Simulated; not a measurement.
Species: CH2F3Ge, charge -1, multiplicity 1. It need not be the lowest isomer of its formula. Whether it binds its extra electron was not tested at this geometry. 
Coordinates optimised at B3LYP-D3(BJ)/def2-TZVP:
```
Ge
F 1 1.7700
F 1 1.7700 2 101.41
F 1 1.7946 2 96.01 3 97.39
C 1 1.8462 2 114.81 4 138.20
H 5 1.0924 1 110.07 2 177.19
H 5 1.0924 6 110.97 1 -122.09
```
Charge -1, spin multiplicity 1.

Basis-set convergence of Hartree-Fock and MP2 correlation energies (hartree) with the program. Correlated levels leave the core frozen unless marked. Spin-orbit coupling is left out. Frozen are the shells of the preceding noble gas and the d and f shells that filled before the atom's block. Non-relativistic. This anion needs diffuse functions, which these sets lack.

```json
[
 {"basis": "cc-pVDZ", "functions": "93", "E(HF)": "-2412.79724", "E(corr, MP2)": "-0.80316"},
 {"basis": "cc-pVTZ", "functions": "191", "E(HF)": "-2412.99938", "E(corr, MP2)": "-1.06188"},
 {"basis": "cc-pVQZ", "functions": "348", "E(HF)": "[?]", "E(corr, MP2)": "[?]"}
]
```

Task: What belongs in the gaps?

Result: 
- cc-pVQZ, E(HF): -2413.03787
- cc-pVQZ, E(corr, MP2): -1.15676
